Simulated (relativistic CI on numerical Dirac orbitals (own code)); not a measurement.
# Sensitivity of the levels of Fm I to α and to the nuclear radius

These numbers are calculated, not measured: Dirac-Coulomb-Breit CI, KLI orbitals optimised for each configuration, valence Slater integrals scaled by 0.85, P86 correlation energy added to each configuration, derivatives by finite differences, QED left out (own radial code, finite nucleus).

Configurations in the expansion (outside the closed core [Rn]): 5f¹²7s², 5f¹²7s7p, 5f¹²7p², 5f¹²7s7d, 5f¹³7s, 5f¹²7s8s, 5f¹³7p, 5f¹²7s8p. The list is cut by size and lacks configurations that can hold low levels.

With x = (α/α₀)² − 1 an excitation energy changes as ω = ω₀ + qx; K = 2q/ω₀ is the relative enhancement. Terms are leading LS components, so labels can repeat. The field-shift factor is F = δν/δ⟨r²⟩ for the transition from the lowest level.

Lowest level 5f¹²7s² ³H6.

| Level | ω₀ (cm⁻¹) | q (cm⁻¹) | K | F (GHz/fm²) |
| --- | --- | --- | --- | --- |
| 5f¹²7s² ³F4 | 3350.3 | -1148 | -0.685 | 0.942 |
| 5f¹²7s² ¹D2 | 12913.5 | -728.6 | -0.113 | 4.3 |
| 5f¹²7s² ³H5 | 13147.9 | 10260 | 1.56 | 5.57 |
| 5f¹²7s7p ⁵G°6 | 15385.0 | 10060 | 1.31 | -81.2 |
| 5f¹²7s² ³H4 | 16664.4 | 10100 | 1.21 | 6.62 |
| 5f¹²7s7p ³I°6 | 17128.4 | 12830 | 1.5 | -85.8 |
| 5f¹²7s7p ⁵I°7 | 17170.8 | 12490 | 1.46 | -83.6 |
| 5f¹²7s7p ³G°5 | 17642.1 | 13190 | 1.49 | -85.9 |
| 5f¹²7s² ³F3 | 17650.3 | 9657 | 1.09 | 6.85 |
| 5f¹²7s7p ³G°4 | 18864.2 | 9097 | 0.964 | -81.1 |
| 5f¹²7s7p ⁵I°8 | 19912.8 | 17010 | 1.71 | -85.9 |
| 5f¹²7s7p ³G°5 | 20434.0 | 12260 | 1.2 | -84.1 |
| 5f¹²7s7p ¹G°4 | 20515.9 | 13630 | 1.33 | -86.1 |
| 5f¹²7s7p ⁵H°7 | 20709.2 | 17320 | 1.67 | -86.5 |
| 5f¹²7s7p ³F°3 | 20801.3 | 11870 | 1.14 | -84.9 |
| 5f¹²7s7p ³H°6 | 21043.4 | 17570 | 1.67 | -87.6 |
| 5f¹²7s7p ³H°5 | 21283.3 | 17040 | 1.6 | -88 |
| 5f¹²7s7p ³G°4 | 21297.1 | 16080 | 1.51 | -87.8 |
| 5f¹²7s7p ⁵G°6 | 23788.3 | 16130 | 1.36 | -85.6 |
| 5f¹²7s7p ³G°5 | 23894.4 | 16330 | 1.37 | -86.4 |
| 5f¹²7s7p ³F°4 | 24124.0 | 16650 | 1.38 | -87.3 |
| 5f¹²7s7p ³F°3 | 24273.9 | 16770 | 1.38 | -87.8 |
| 5f¹²7s7p ³F°2 | 24285.3 | 16640 | 1.37 | -87.9 |

Correlation outside the listed configurations is missing or only estimated: errors of thousands of cm⁻¹ between configurations and terms are usual at this charge. Rates and lifetimes follow the computed energies and can be off by large factors. The fine structure of a lone outer electron comes out too small, for d and f at times inverted, and misplaced configurations move strength between like terms.
